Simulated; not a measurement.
**A geometry optimisation of C6H3ClZr with PBE0-D4/def2-SVP**

The starting geometry of this gas-phase triplet was optimised with GFN2-xTB.

```tsv
atom	x (Å)	y (Å)	z (Å)
C	2.7122	-0.7402	-1.5486
C	1.7404	-0.3343	-0.9603
C	-0.1286	-0.8978	1.9210
C	-0.3342	-1.5717	2.9044
C	-1.6083	0.7706	-1.3894
C	-2.5812	0.9633	-2.0824
Cl	0.5973	2.6502	0.9743
Zr	-0.0113	0.5316	0.1808
H	3.5728	-1.0740	-2.0644
H	-0.5476	-2.1488	3.7650
H	-3.4492	1.1279	-2.6647
```

Problem. Predict what it relaxes into with PBE0-D4/def2-SVP.

Solution. A new bond forms, giving a structure given below by its coordinates. Contacts that close: C2–C3 (3.48 → 1.64 Å).

The energy falls by 1.49 eV over 17 steps:

```json
{"step": "1", "E − E(last) (eV)": "1.488"}
{"step": "3", "E − E(last) (eV)": "0.894"}
{"step": "5", "E − E(last) (eV)": "0.682"}
{"step": "6", "E − E(last) (eV)": "0.546"}
{"step": "8", "E − E(last) (eV)": "0.232"}
{"step": "10", "E − E(last) (eV)": "0.045"}
{"step": "12", "E − E(last) (eV)": "0.008"}
{"step": "13", "E − E(last) (eV)": "0.006"}
{"step": "15", "E − E(last) (eV)": "0.000"}
{"step": "17", "E − E(last) (eV)": "0.000"}
```

Final geometry (Å):

```xyz
11

C     2.3120   -1.1596   -0.5414
C     1.3626   -0.4338   -0.1462
C     0.3603   -0.6806    1.1344
C     0.3612   -1.6406    1.9487
C    -1.8557    1.0863   -1.3147
C    -2.8139    1.0052   -2.0789
Cl    0.5578    3.2077    0.9804
Zr   -0.1342    1.1586    0.0455
H     3.1316   -1.7557   -0.9061
H     0.3351   -2.4462    2.6630
H    -3.6545    0.9355   -2.7491
```

The end wasn't checked by frequencies. Open shells are spin-unrestricted. The triplet needn't be the ground state. Atoms past krypton carry core potentials, without spin–orbit terms. Run with an electronic-structure code, 2.7 min on 2 threads of Intel(R) Xeon(R) 6975P-C (Granite Rapids), on a shared host.
